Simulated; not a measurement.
Correlation energies from several functionals, in hartree. Species: Rg [Rn] 5f14 6d10 7s1; Tl2+ [Xe] 4f14 5d10 6s1. Calculated with a radial shooting solver on a logarithmic mesh with Libxc functionals: non-relativistic Kohn-Sham, LDA (Slater exchange, Perdew-Wang correlation), spin-polarised, spherical densities, point nucleus. Every spin shell is full or empty, so the densities are truly spherical. Functionals are evaluated on that one density, not self-consistently.

functional       Rg     Tl2+
PW92        -12.087  -8.3458
PZ          -12.103  -8.3522
Chachiyo    -11.967  -8.2556
PBEsol      -8.1624  -5.4969
LYP         -6.1987  -4.3366
P86         -8.2103  -5.5149
PW91        -7.8476  -5.2723
AM05        -11.469  -7.8696
OP (B88)    -6.1185  -4.2586
revTPSS     -7.3920  -4.9498
SCAN        -7.4040  -4.9407
r2SCAN      -7.4024  -4.9546
B95         -9.1893  -6.1052
Tao-Mo      -7.2203  -4.8061

Timing: of two timed runs behind this, the shorter needed 0.42 s of wall time and the longer 0.53 s, on one thread (processor not recorded).
